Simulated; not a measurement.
Q: Valence configurations of Am I (all share [Rn]). Calculated with a radial shooting solver on a logarithmic mesh with Libxc functionals: scalar-relativistic Kohn-Sham, r2SCAN, spin-polarised, spherical densities, finite nucleus; open shells are filled with parallel spins first (spin-orbit coupling, left out, can overturn this in heavy ions); meta-GGA in the generalised Kohn-Sham scheme; Fermi nuclear charge, rms radius 5.9048 fm. Order these by energy: 5f5 7s2 7p2; 5f7 7p2; 5f6 7s1 7p2; 5f5 7s1 7p3; 5f6 7s2 7p1; 5f6 6d1 7s2; 5f5 6d2 7s2; 5f7 7s1 7p1; 5f7 7s2.

A: From the lowest, in eV above it: 5f7 7s2 0.000; 5f7 7s1 7p1 1.879; 5f6 6d1 7s2 3.838; 5f7 7p2 5.209; 5f6 7s2 7p1 5.530; 5f6 7s1 7p2 7.722; 5f5 6d2 7s2 10.088; 5f5 7s2 7p2 16.231; 5f5 7s1 7p3 18.795. NIST lists [Rn] 5f7 7s2 as the ground configuration; this level of theory agrees among the configurations tried. The energies are those of spherical high-spin densities, not of single terms. No valid solution was reached for [Rn] 5f8 7s1.

Timing: 10 timed runs behind this (1 unconverged or failed) lasted 0.28 to 3.5 s of wall time each (median 0.29 s), on one thread (processor not recorded).
